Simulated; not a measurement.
Results at the PBE0-D4/def2-TZVP geometry: HOMO–LUMO gap (B3LYP/def2-TZVPP) 8.23 eV; size of the dipole moment (ωB97M-V/def2-TZVPP) 0.38 D; HOMO energy (ωB97M-V/def2-TZVPP) -10.71 eV.

Each molecule was computed in one conformer, which needn't be the lowest.

Question: Which molecule gave them?
A. `C[SiH](O)O[SiH3]`
B. `C[Si](O)(F)Cl`
C. `O[SiH2]OC[SiH3]`
D. `O[SiH](Cl)Cl`

Answer: A. The others give `O[SiH](Cl)Cl`: 8.96, 1.06, -11.47; `O[SiH2]OC[SiH3]`: 7.60, 2.05, -10.07; `C[Si](O)(F)Cl`: 9.28, 1.10, -11.57.

B3LYP here is the variant with VWN-RPA as its local correlation; programs differ in this.

Wall time of a run on species here: PBE0-D4/def2-TZVP vibrational analysis, 1.8 min. It ran on 4 threads (processor not recorded). Development build of the program.
